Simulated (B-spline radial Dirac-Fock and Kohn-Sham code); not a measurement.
# EELS cross sections of the U O2 edge

System: atomic uranium, configuration [Rn] 5f3 6d1 7s2. Method: the first Born approximation with generalised oscillator strengths from a Dirac-Hartree-Slater potential (longitudinal and transverse terms; continuum final states only, so no white lines or fine structure). Computed with a B-spline atomic structure program. The edge is taken at 257.0 eV (tabulated value).

Edge shape dσ/dE in barn per eV:

```csv
E − edge (eV),"60 kV, 5 mrad","100 kV, 10 mrad","200 kV, 20 mrad"
1,12.6,20.2,26.7
3,12.1,19.8,27.2
6,11.5,19.3,28.4
10,10.8,18.7,29.2
15,9.97,17.5,28.3
20,9.09,16.1,26.5
30,7.50,13.5,22.8
40,6.20,11.3,19.8
50,5.18,9.55,17.4
65,4.05,7.58,14.4
80,3.22,6.12,12.0
100,2.42,4.68,9.41
125,1.74,3.45,6.87
150,1.30,2.64,5.07
200,0.791,1.69,2.96
250,0.524,1.18,1.94
300,0.368,0.880,1.40
```

For the first setting the maximum lies 1 eV above the edge. The intensity 300 eV above the edge is 2.9 % of the maximum.
